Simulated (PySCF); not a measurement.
Lowest empty level (eV) of eight silicon and germanium compounds: PBE beside M06-2X, computed with PySCF for isolated molecules in the bases named; differences from unrounded values. The eight are the first of their class met in an unordered collection, after screening for sound electronic states; none was chosen by its value. Each molecule has one DFT geometry for both levels.

| molecule | basis | M06-2X |
|---|---|---|
| C₄H₈OSi, SMILES OCCC#C[SiH3] | def2-TZVP | 0.89 |
| GeH2ClBr, SMILES [Cl][GeH2][Br] | def2-TZVPD | -0.32 |
| C₂H₅ClO₂Si, SMILES C=C(Cl)[SiH](O)O | def2-TZVP | -0.08 |
| C₄H₁₁NSi, SMILES C(=N[SiH2]C)(C)C | def2-TZVP | 0.49 |
| C2H12OSi3, SMILES C[C@@H]([SiH3])O[SiH2][SiH3] | def2-TZVP | 0.47 |
| C₄H₁₁NSi, SMILES N(/CC)=C(\[SiH3])C | def2-TZVP | 0.31 |
| CH8F2Si3, SMILES FC[SiH2][Si@@H](F)[SiH3] | def2-TZVP | -0.09 |
| FGeH5SSi, SMILES F[SiH2][S][GeH3] | def2-TZVP | 0.47 |

**Question.** Estimate the PBE values and say how PBE differs from M06-2X over the set. (Estimate from the structure and the level; the computed values follow.)

**Answer.** 
```csv
molecule,PBE,difference
"C₄H₈OSi, SMILES OCCC#C[SiH3]",-0.90,-1.79
"GeH2ClBr, SMILES [Cl][GeH2][Br]",-2.16,-1.84
"C₂H₅ClO₂Si, SMILES C=C(Cl)[SiH](O)O",-1.90,-1.83
"C₄H₁₁NSi, SMILES C(=N[SiH2]C)(C)C",-1.51,-2.01
"C2H12OSi3, SMILES C[C@@H]([SiH3])O[SiH2][SiH3]",-1.25,-1.72
"C₄H₁₁NSi, SMILES N(/CC)=C(\[SiH3])C",-1.72,-2.04
"CH8F2Si3, SMILES FC[SiH2][Si@@H](F)[SiH3]",-1.81,-1.72
"FGeH5SSi, SMILES F[SiH2][S][GeH3]",-1.34,-1.81
```
PBE lies below M06-2X in 8 and above it in 0 of the eight; the mean signed difference is -1.84 and the largest -2.04 eV.
